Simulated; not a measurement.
Reaction (ligand exchange at the Si–N bond): `N[Si@H](O)N[Si@@H](N)F` + `CBO` → `CBO[SiH](N)F` + `N[SiH](N)O`

Computed with an electronic-structure code on PBE0-D4/def2-TZVP structures; ΔE is electronic, products minus reactants. CCSD(T)/CBS is the MP2 limit (def2-TZVPP, def2-QZVPP) plus CCSD(T) − MP2 in def2-TZVPP, frozen cores. DFT in def2-TZVPP. B3LYP here is the variant with VWN-RPA as its local correlation; programs differ in this. One conformer a species, not always the lowest.

`N[Si@H](O)N[Si@@H](N)F`:

Cartesian coordinates in Å:
```
N 2.689 0.254 0.172
Si 1.238 -0.623 0.361
O 0.669 -1.401 -0.959
N 0.000 0.514 0.818
Si -1.659 0.518 0.467
N -1.863 0.026 -1.172
F -2.513 -0.569 1.271
H 3.568 -0.207 0.346
H 2.785 0.967 -0.534
H 1.547 -1.613 1.420
H -0.231 -1.149 -1.225
H 0.299 1.189 1.510
H -2.222 1.834 0.847
H -2.747 -0.395 -1.421
H -1.561 0.655 -1.901
```

`CBO`:

Cartesian coordinates in Å:
```
C 0.209 0.746 -0.643
B -0.327 -0.360 0.316
O 0.552 -1.157 0.973
H 1.299 0.778 -0.699
H -0.156 1.729 -0.327
H -0.192 0.598 -1.652
H -1.509 -0.529 0.493
H 0.124 -1.804 1.538
```

`CBO[SiH](N)F`:

Z-matrix (Å, degrees):
```
C
B 1 1.558
H 1 1.091 2 113.8
H 1 1.096 2 110.0 3 122.5
H 1 1.096 2 109.8 3 -122.2
O 2 1.358 1 120.6 3 0.3
H 2 1.207 1 121.1 3 -179.5
Si 6 1.638 2 132.5 1 177.4
N 8 1.688 6 106.4 2 143.0
F 8 1.596 6 105.9 2 -95.2
H 8 1.474 6 113.6 2 20.5
H 9 1.007 8 121.2 6 34.5
H 9 1.006 8 121.7 6 -172.3
```

`N[SiH](N)O`:

Z-matrix (Å, degrees):
```
Si
N 1 1.706
O 1 1.648 2 119.3
N 1 1.713 2 104.7 3 119.0
H 1 1.482 2 106.1 3 -114.4
H 2 1.007 1 121.6 3 -73.1
H 2 1.006 1 120.9 3 78.5
H 3 0.959 1 116.3 2 67.1
H 4 1.007 1 119.8 2 -170.5
H 4 1.007 1 119.6 2 45.7
```

```
             level  ΔE (kcal/mol)
         r2SCAN-D4           -4.4
          B3LYP-D4           -4.6
           ωB97M-V           -4.6
            B2PLYP           -6.0
               PBE           -3.6
     HF/def2-TZVPP          -10.6
CCSD(T)/def2-TZVPP           -4.6
SCS-MP2/def2-QZVPP           -6.1
```

Question: What does CCSD(T)/CBS give? (An estimate is asked.)

Answer: the program gave: -5.1 kcal/mol. The listed levels differ from it by 0.7, 0.5, 0.5, -0.9, 1.5, -5.5, 0.5, -1.0 kcal/mol.

Largest T1 diagnostic among the species: 0.012.

In def2-TZVPP, CCSD(T) changes the Hartree–Fock value by +6.0 kcal/mol (the triples alone add +1.0 kcal/mol) and MP2 changes it by +6.1 kcal/mol. The D4 term adds +2.1 kcal/mol with B3LYP and +1.2 kcal/mol with PBE0; it sums over pairs of atoms, weighted by their polarisabilities, and B3LYP, whose exchange is more repulsive, gets the larger term. From PBE to PBE0 (25 % exact exchange), in def2-TZVPP and without D4, ΔE moves by −0.8 kcal/mol.

CCSD(T)/CBS has its own doubt, a few kJ/mol and more with outer-core shells, so smaller differences from it don't rank the levels.

Wall times of runs on species here (8 to 15 atoms): B3LYP-D4/def2-TZVPP single point (4 runs), 1.6 to 6 s each on 2 threads, plus one NVIDIA H100 GPU for 2 of the runs; r2SCAN-D4/def2-TZVPP single point (4 runs), 2 to 6.5 s each on 2 threads, plus one NVIDIA H100 GPU for 2 of the runs; wB97M-V/def2-TZVPP single point (4 runs), 3.1 to 15 s each on 2 threads, plus one NVIDIA H100 GPU for 2 of the runs; B97M-V/def2-TZVPP single point (2 runs), 3.4 to 12 s each on 2 threads; CCSD(T)/def2-TZVPP single point (4 runs), 4.2 s to 2.3 min each on 2 threads, plus one NVIDIA H100 GPU for 2 of the runs; PBE0-D4/def2-TZVP vibrational analysis (2 runs), 39 s to 2.7 min each on 2 threads. The processor was AMD EPYC 7R13 (where recorded). Some hosts and some GPUs were shared, and the program was a development build.
